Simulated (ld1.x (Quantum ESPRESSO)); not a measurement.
## PW91 RRKJ dataset for zirconium (Zr), scalar-relativistic all-electron reference.

zirconium (Zr), norm-conserving RRKJ (Kleinman–Bylander form), made with ld1.x (Quantum ESPRESSO) 7.5 (PW91, scalar-relativistic). Core [Kr], reference 4d2 5s2 5p0. Waves: 5s (bound): rc 2.50 bohr; 4d (bound): rc 2.00 bohr; 5p (bound, empty): rc 4.20 bohr. Local part: the p channel. Core correction: a·sin(br)/r model core, default radius (core density twice the valence density). rho0 = 0.01.

All-electron outer shells of the reference configuration (PW91, scalar-relativistic, ld1.x):

```tsv
shell	level (eV)	outermost node (bohr)	outermost maximum (bohr)
4s	-54.55	0.55	1.08
4p	-32.50	0.56	1.17
5s	-4.48	1.47	3.15
4d	-3.64	0.58	1.61
5p	-1.51	1.70	4.10
```

Problem. Does the generator finish with these settings?

Solution. No. ld1.x (Quantum ESPRESSO) 7.5 stopped with "compute_chi: n is too large": the Bessel-function wave could not be built (negative determinant in compute_phi), and the routine for χ then failed on it.

Timing: the calculation behind this lasted 0.16 s of wall time on one thread (processor not recorded).
